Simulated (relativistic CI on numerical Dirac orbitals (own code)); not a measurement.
Ds⁴⁸⁺: sensitivity of the levels to the model

Base calculation: Dirac-Coulomb-Breit CI, orbitals from a KLI potential per configuration, model QED, unscaled Slater integrals.

Configurations in the expansion (outside the closed core [Kr]): 4d10.4f14.5s2, 4d10.4f14.5s.5p, 4d10.4f14.5s.5d, 4d10.4f14.5s.5f, 4d10.4f14.5s.5g, 4d10.4f14.5p.5d, 4d10.4f13.5s2.5p, 4d10.4f14.5s.6s, 4d10.4f13.5s2.5d, 4d10.4f14.5p.5g, 4d10.4f14.5d.5f, 4d10.4f14.5s.6p, 4d10.4f13.5s2.5f, 4d9.4f14.5s2.5p, 4d10.4f14.5s.6d, 4d10.4f13.5s2.6s, 4d10.4f14.5p2, 4d10.4f13.5p3, 4d10.4f14.5d2, 4d10.4f13.5p.5d2, 4d10.4f14.5f2, 4d10.4f13.5p.5f2, 4d10.4f14.5p.5f, 4d10.4f13.5p2.5f, 4d10.4f14.5g2, 4d10.4f13.5p.5g2, 4d10.4f14.5d.5g, 4d10.4f13.5p.5d.5g. Double excitations out of closed p, d and f shells are left out; levels of such configurations are missing from the list, as are those of other unlisted configurations, and high levels can miss mixing partners. These lack a partner that the ground configuration has and come out too high: 4d10.4f13.5s2.5d, 4d9.4f14.5s2.5p, 4d10.4f13.5s2.6s, 4d10.4f13.5s2.5f.

Variants: (1) valence Slater integrals scaled by 0.9; (2) one mean potential for all configurations. Shifts of the energy above 4d10.4f14.5s2 1S_0, in eV, for the lowest level and the first level of each name with at least 55 % of one term (blank where a level changes its place among those of its configuration and J or its character, or is not in the variant):

| Level | Base | Δ(1) | Δ(2) |
| --- | --- | --- | --- |
| 4d10.4f14.5s2 1S_0 | 0.000 | 0.000 | 0.000 |
| 4d10.4f14.5s.5p 3P°_0 | 97.486 | +0.518 | -0.045 |
| 4d10.4f14.5s.5p 3P°_1 | 105.165 | -0.194 | -0.045 |
| 4d10.4f14.5p2 3P_0 | 218.804 | -0.291 | -0.095 |
| 4d10.4f14.5s.5p 3P°_2 | 343.594 | +0.310 | -0.039 |
| 4d10.4f14.5s.5p 1P°_1 | 357.186 | -1.034 | -0.037 |
| 4d10.4f14.5p2 3P_1 | 457.377 | +0.276 | -0.054 |
| 4d10.4f14.5p2 1D_2 | 459.012 | +0.271 | -0.059 |
| 4d10.4f13.5s2.5p 3D_3 | 464.822 | +0.091 | +0.478 |
| 4d10.4f13.5s2.5p 3G_3 | 498.467 | +0.070 | +0.674 |
| 4d10.4f14.5s.5d 3D_1 | 512.337 | +0.214 | -0.135 |
| 4d10.4f14.5s.5d 3D_2 | 516.132 | -0.147 | -0.128 |
| 4d10.4f14.5s.5d 3D_3 | 554.574 | +0.195 | -0.128 |
| 4d10.4f14.5s.5d 1D_2 | 560.992 | -0.520 | -0.124 |
| 4d10.4f14.5p.5d 3F°_2 | 616.556 | +0.593 | -0.266 |
| 4d10.4f14.5p2 3P_2 | 704.051 | +0.058 | -0.016 |
| 4d10.4f13.5s2.5p 3G_5 | 710.938 | +0.092 | +0.980 |
| 4d10.4f14.5p2 1S_0 | 711.564 | -0.612 | -0.020 |
| 4d10.4f13.5s2.5p 3F_4 | 715.280 | -0.337 | +0.973 |
| 4d10.4f13.5s2.5p 3D_1 | 743.061 | +0.254 | +1.177 |
| 4d10.4f14.5s.5f 3F°_2 | 756.752 | -0.082 | -0.301 |
| 4d10.4f14.5s.5f 3F°_3 | 757.333 | -0.019 | -0.299 |

At this charge energies of transitions that change n are usually good to better than 1 %, and those within a shell (Δn = 0) to a few per cent.

Ionisation energy from the two ground configurations alone: base 2331.57 eV.

LS names give the leading component of a level, which can be under half, so a name can repeat, a term be missing and a line seem to break the LS rules.

Time and hardware: 3 timed runs behind this took 9.1 to 11 s of wall time each, on one thread of Intel Xeon Platinum 8259CL (Skylake/Cascade Lake). The hosts were shared, so the times are rough.
